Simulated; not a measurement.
All-electron atom: Lr4+ in [Rn] 5f12 7s1 (not the ground configuration).

Method: scalar-relativistic Kohn-Sham, BLYP, spin-polarised, spherical densities, finite nucleus; open shells are filled with parallel spins first (spin-orbit coupling, left out, can overturn this in heavy ions); Fermi nuclear charge, rms radius 5.95 fm (estimated from 0.836 A^(1/3) + 0.57 fm); computed with a radial shooting solver on a logarithmic mesh with Libxc functionals.

Energy parts (hartree):
| part | energy |
|---|---|
| total | -37489.4608 |
| kinetic | 46604.4780 |
| electron-nucleus | -97032.4516 |
| Hartree | 13519.8757 |
| exchange-correlation | -581.3629 |

Orbitals (lengths in bohr, moments of r in powers of bohr; r(90%) holds 90 % of the orbital's charge):
orbital  occ.  eigenvalue (hartree)      <r>  r(90%)
1s up       1             -5652.521  0.01143  0.0215
1s down     1             -5652.520  0.01143  0.0215
2s up       1             -1107.645  0.04790  0.0753
2s down     1             -1107.644  0.04790  0.0753
2p up       3             -877.8271  0.04633  0.0761
2p down     3             -877.8261  0.04633  0.0761
3s up       1             -290.8576   0.1241   0.183
3s down     1             -290.8441   0.1241   0.183
3p up       3             -228.6345   0.1312   0.196
3p down     3             -228.6198   0.1312   0.196
3d up       5             -183.8580   0.1201   0.186
3d down     5             -183.8462   0.1201   0.186
4s up       1             -80.21100   0.2658   0.380
4s down     1             -80.20198   0.2658   0.380
4p up       3             -59.98682   0.2917   0.420
4p down     3             -59.97926   0.2917   0.420
4d up       5             -42.92302   0.3012   0.444
4d down     5             -42.91448   0.3012   0.444
4f up       7             -26.00729   0.2897   0.443
4f down     7             -25.99406   0.2896   0.443
5s up       1             -20.29817   0.5349   0.753
5s down     1             -20.25944   0.5346   0.752
5p up       3             -13.74040   0.6093   0.864
5p down     3             -13.69222   0.6089   0.864
5d up       5              -7.79118   0.6982    1.01
5d down     5              -7.73758   0.6980    1.01
5f up       7              -2.33000   0.9276    1.44
5f down     5              -2.27813   0.9303    1.44
6s up       1              -4.41937    1.143    1.62
6s down     1              -4.37659    1.145    1.62
6p up       3              -2.79854    1.415    2.02
6p down     3              -2.76468    1.417    2.02
7s up       1              -1.41599    2.544    3.56
7s down     0              -1.38382    2.558    3.59

The highest occupied level is 7s up at -38.531 eV. The electron density at the nucleus is 1.783e+07 e/bohr^3 (large components only).

Time and hardware: the calculation behind this took 0.51 s (wall time) on one thread (processor not recorded).
